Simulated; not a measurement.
Species: Nb+. Configuration: [Kr] 4d4. Calculated with a radial shooting solver on a logarithmic mesh with Libxc functionals: scalar-relativistic Kohn-Sham, exchange-only B88, spin-polarised, spherical densities, finite nucleus; open shells are filled with parallel spins first (spin-orbit coupling, left out, can overturn this in heavy ions); Fermi nuclear charge, rms radius 4.324 fm.

Unscreened Slater integrals over Kohn-Sham orbitals (eV). They are taken over the spin-up orbitals.

| integral | value |
|---|---|
| F0(4d,4d) | 11.991 |
| F2(4d,4d) | 5.8191 |
| F4(4d,4d) | 3.7282 |
| F0(4d,4p) | 14.351 |
| F2(4d,4p) | 6.5615 |
| G1(4d,4p) | 7.9087 |
| G3(4d,4p) | 4.7589 |
| F0(4d,4s) | 14.818 |
| G2(4d,4s) | 5.3969 |
| F0(4d,3d) | 16.663 |
| F2(4d,3d) | 2.5008 |
| F4(4d,3d) | 1.0206 |
| G0(4d,3d) | 0.77523 |
| G2(4d,3d) | 0.85536 |
| G4(4d,3d) | 0.63916 |
| F0(4p,4p) | 18.703 |
| F2(4p,4p) | 9.7980 |
| F0(4p,4s) | 19.756 |
| G1(4p,4s) | 13.324 |
| F0(4p,3d) | 24.340 |
| F2(4p,3d) | 5.4505 |
| G1(4p,3d) | 1.7423 |
| G3(4p,3d) | 1.6722 |
| F0(4s,4s) | 21.028 |
| F0(4s,3d) | 26.851 |
| G2(4s,3d) | 2.1842 |
| F0(3d,3d) | 57.268 |
| F2(3d,3d) | 28.105 |
| F4(3d,3d) | 17.833 |

Derived for the open shells (J is the average intra-shell exchange parameter used in DFT+U). 4d: Racah B = F2/49 - 5 F4/441 = 0.07649 eV, C = 35 F4/441 = 0.2959 eV, C/B = 3.87, F4/F2 = 0.641, J = (F2 + F4)/14 = 0.6820 eV.

Run time: the calculation behind this took 0.28 s (wall time) on one thread (processor not recorded).
